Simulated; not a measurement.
`C[CH]([GeH3])C#N` + `CC(Cl)CF` → `FC[CH](Cl)[GeH3]` + `CC(C)C#N`  (formal exchange of groups at a Ge–C bond)

Isolated molecules relaxed with PBE0-D4/def2-TZVP; ΔE leaves out vibrations. CBS: MP2 limit from def2 TZ/QZ plus the TZ coupled-cluster correction, frozen cores. Functionals use def2-TZVPP. B3LYP here is the variant with VWN-RPA as its local correlation; programs differ in this. For Ge outer-core shells are correlated without core-valence functions, which leaves a few kJ/mol of doubt a bond. Scalar relativity is left out up to krypton. One conformer a species, not always the lowest.

(1) Is it downhill or uphill in electronic energy at CCSD(T)/CBS, and by how much? (An estimate is asked.)

(2) What do these levels give: PBE-D4, B3LYP-D4, HF/def2-TZVPP, MP2/def2-TZVPP, HF/def2-QZVPP, SCS-MP2/def2-QZVPP? (Best estimate.)

Largest T1 diagnostic among the species: 0.012.

Answers

(1) Computed: Uphill: ΔE = +14.8 kJ/mol.

(2) Computed: PBE-D4 15.5, B3LYP-D4 15.9, HF/def2-TZVPP 16.0, MP2/def2-TZVPP 16.8, HF/def2-QZVPP 15.5, SCS-MP2/def2-QZVPP 15.3 kJ/mol.

Wall-clock times of runs on species here (11 to 12 atoms): PBE-D4/def2-TZVPP single point (4 runs), 1.6 to 4.8 s each on 2 to 4 threads; PBE0-D4/def2-TZVP vibrational analysis (2 runs), 1.7 to 3.9 min each on 4 threads. They ran on various AMD EPYC, Arm Neoverse and Intel Xeon processors. The hosts were shared, and the program was a development build.
